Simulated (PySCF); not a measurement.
## How methods differ on the ionisation energy of Hs⁷⁴⁺

Hs⁷⁴⁺ [Ar] 3d10 4s2 4p4 (3P) → Hs⁷⁵⁺ [Ar] 3d10 4s2 4p3 (4S), as a difference of total energies. Calculation: PySCF 2.14, in an even-tempered Gaussian basis (17 s from 14 bohr⁻², ratio 2.5; 14 p from 18 bohr⁻², ratio 2.5; 7 d from 31 bohr⁻², ratio 2.5; 4 f from 85 bohr⁻², ratio 2.7; 4 g from 130 bohr⁻², ratio 2.7); the spin-free X2C one-electron Hamiltonian (Gaussian nucleus). Correlated levels: outer shells: [Ne] frozen; virtual orbitals above 40 to 60 times the deepest correlated orbital energy dropped. The calculations carry no spin-orbit coupling.

```json
{"method": "UHF", "ionisation energy (eV)": "6077.3"}
{"method": "LDA", "ionisation energy (eV)": "6081.7"}
{"method": "PBE", "ionisation energy (eV)": "6081.1"}
{"method": "PBE0", "ionisation energy (eV)": "6080.7"}
{"method": "r2SCAN", "ionisation energy (eV)": "6080.0"}
{"method": "B2PLYP", "ionisation energy (eV)": "6080.2"}
{"method": "PBEsol", "ionisation energy (eV)": "6080.5"}
{"method": "MP2 (outer shells)", "ionisation energy (eV)": "6079.0"}
{"method": "SCS-MP2 (outer shells)", "ionisation energy (eV)": "6079.0"}
```

Spin-orbit coupling is strong in these open shells (close to jj coupling). The scalar numbers leave it out and a first-order estimate fails, so it can dominate the gap to the real levels.

Breit and QED terms and the two-electron picture change are absent.

For comparison: 5880 ± 90 eV (theoretical estimate listed by NIST; NIST Atomic Spectra Database, ionization energies).
